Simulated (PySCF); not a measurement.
**ThC at PBE**

Level: PBE. PySCF, spin-free X2C with a Gaussian nucleus, basis sets Th ANO-RCC-VDZP, C ANO-RCC-VDZP.

```json
{"state": "triplet, about 0.3 electrons in the 5f shell (Mulliken)", "bond length": "1.994 Å", "harmonic wavenumber": "829 cm⁻¹", "force constant": "4.62 mdyn/Å", "rotational constant Be": "0.3715 cm⁻¹", "anharmonicity ωexe": "2.66 cm⁻¹", "vibration–rotation constant αe": "0.00175 cm⁻¹", "well depth De to Th (6d2 7s2) + C": "129.4 kcal/mol", "dissociation energy D0": "128.2 kcal/mol", "bond order (Mayer)": "3.24", "dipole moment (positive dipole means Th(−)C(+))": "-4.64 D"}
```

These are scalar-relativistic numbers at best; spin–orbit coupling would shift them, the dissociation energy most. With d or f electrons several states lie close, and the lowest PBE0 determinant need not be the measured ground state.
